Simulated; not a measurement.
**Molecular dynamics of AlSi$_{16}$**

The input (input.yaml):

```yaml
accuracy: low
crystal:
  lattice:
    - [0.0, 5.43, 5.43]
    - [5.43, 0.0, 5.43]
    - [5.43, 5.43, 0.0]
  atoms:
    - { symbol: Si, position: [-0.00149986, 0.00147669, 0.0015231] }
    - { symbol: Si, position: [0.12871084, 0.12374789, 0.12386596] }
    - { symbol: Si, position: [-0.00133302, 0.00135755, 0.49868507] }
    - { symbol: Si, position: [0.1205584, 0.13829274, 0.62042754] }
    - { symbol: Si, position: [-0.00142763, 0.49856911, 0.00148599] }
    - { symbol: Si, position: [0.12012957, 0.62018454, 0.13936304] }
    - { symbol: Si, position: [0.00016115, 0.49988642, 0.50084873] }
    - { symbol: Si, position: [0.12088391, 0.62092437, 0.62076829] }
    - { symbol: Si, position: [0.49996828, 1.751e-05, -0.00014959] }
    - { symbol: Si, position: [0.62367465, 0.12364526, 0.12375983] }
    - { symbol: Si, position: [0.50143625, 0.00141883, 0.49858176] }
    - { symbol: Si, position: [0.62385078, 0.12381979, 0.62858462] }
    - { symbol: Si, position: [0.5015113, 0.49847267, 0.00154034] }
    - { symbol: Si, position: [0.62375053, 0.62876346, 0.1238377] }
    - { symbol: Si, position: [0.50139539, 0.49863624, 0.49865765] }
    - { symbol: Si, position: [0.6385978, 0.62048848, 0.62030279] }
    - { symbol: Al, position: [0.25026065, 0.74977735, 0.75151477] }
magnetization:
  spin_polarized: true
basis:
  ecutwfc: 420.0
kpoints:
  mp_grid: { grid: [2, 2, 2] }
hamiltonian:
  xc: pbe
  pseudopotentials: { kind: paw, paw: { folder: soft_1 } }
scf:
  occupations: { method: fermi_dirac, width: 0.05 }
  lower_state_search: "off"
md:
  timestep: 2
  n_steps: 160
  ensemble: nvt_langevin
  temperature: 900.0
  initial_velocities: maxwell_boltzmann
  seed: 803946
  friction: 0.05
```

Command:

```bash
$ dft run input.yaml --threads 1 --pin off --max-ram 3072MiB --backend cpu --events-out ev --progress --plain --runs-dir out
```

It starts from a relaxed structure.

Output, in part (step lines):

```
md step     0: t =     0.00 fs  T =   847.1 K  F+E_penalty+E_count = -10706.64248887 eV  E_kin = 1.861344 eV  (10 SCF iters)
md step     1: t =     2.00 fs  T =   617.8 K  F+E_penalty+E_count = -10706.60828492 eV  E_kin = 1.357522 eV  (6 SCF iters)
md step     2: t =     4.00 fs  T =   542.0 K  F+E_penalty+E_count = -10706.52673665 eV  E_kin = 1.190931 eV  (6 SCF iters)
md step     3: t =     6.00 fs  T =   616.7 K  F+E_penalty+E_count = -10706.41101448 eV  E_kin = 1.355100 eV  (6 SCF iters)
md step     4: t =     8.00 fs  T =   468.2 K  F+E_penalty+E_count = -10706.28628116 eV  E_kin = 1.028866 eV  (6 SCF iters)
md step     5: t =    10.00 fs  T =   468.9 K  F+E_penalty+E_count = -10706.17844461 eV  E_kin = 1.030460 eV  (6 SCF iters)
md step     6: t =    12.00 fs  T =   580.4 K  F+E_penalty+E_count = -10706.07531976 eV  E_kin = 1.275449 eV  (6 SCF iters)
md step     7: t =    14.00 fs  T =   568.4 K  F+E_penalty+E_count = -10705.96666589 eV  E_kin = 1.249067 eV  (6 SCF iters)
[... lines left out ...]
md step   159: t =   318.00 fs  T =   861.0 K  F+E_penalty+E_count = -10705.04158783 eV  E_kin = 1.892008 eV  (6 SCF iters)
md step   160: t =   320.00 fs  T =   892.9 K  F+E_penalty+E_count = -10704.98887545 eV  E_kin = 1.962155 eV  (6 SCF iters)
```

The steps, from the saved trajectory:

```
time (fs)  T (K)  potential energy less start (eV)
        0    847                             0.000
       10    469                             0.464
       20    610                             0.969
       30    730                             1.060
       40    895                             0.920
       50    730                             1.415
       60    846                             1.758
       70    798                             2.079
       80   1123                             1.927
       90    886                             1.703
      100    983                             1.754
      110    705                             2.082
      120    725                             1.854
      130    638                             1.805
      140    941                             1.590
      150    879                             1.731
      160    830                             2.206
      170   1269                             1.969
      180    779                             2.052
      190    647                             1.763
      200    753                             1.418
      210   1004                             1.430
      220    766                             1.772
      230    869                             1.464
      240   1139                             1.351
      250    759                             1.895
      260   1241                             1.637
      270    832                             1.784
      280    790                             1.901
      290    822                             2.007
      300    703                             2.080
      310   1213                             1.667
      320    893                             1.654
```

All steps were run. A run of 0.32 ps of so small a system gives no equilibrium averages. Limits of this set-up: coarse k mesh, a small cell, in which the defect meets its images, low accuracy level.

Mean squared displacements from the first frame to the last, about the centre of mass: Si 0.06 Å², Al 0.10 Å².

Last frame:

```xyz
17
Lattice="0.0000 5.4300 5.4300 5.4300 0.0000 5.4300 5.4300 5.4300 0.0000" Properties=species:S:1:pos:R:3
Si 0.024 -0.054 -0.033
Si 1.295 1.299 1.339
Si 2.443 2.670 -0.149
Si 3.931 3.982 1.139
Si 2.724 -0.031 2.740
Si 4.019 1.415 3.995
Si 4.988 2.952 2.961
Si 6.613 4.312 4.051
Si 0.044 2.672 2.716
Si 1.380 4.205 3.833
Si 2.839 5.674 2.640
Si 3.987 6.893 4.048
Si 2.458 2.874 5.504
Si 4.005 3.910 6.731
Si 5.412 5.447 5.613
Si 6.630 7.108 7.212
Al 7.928 5.799 5.546
```

The run took 19 min on 1 thread of Arm Neoverse V1 (shared host), peak memory 0.62 GiB.
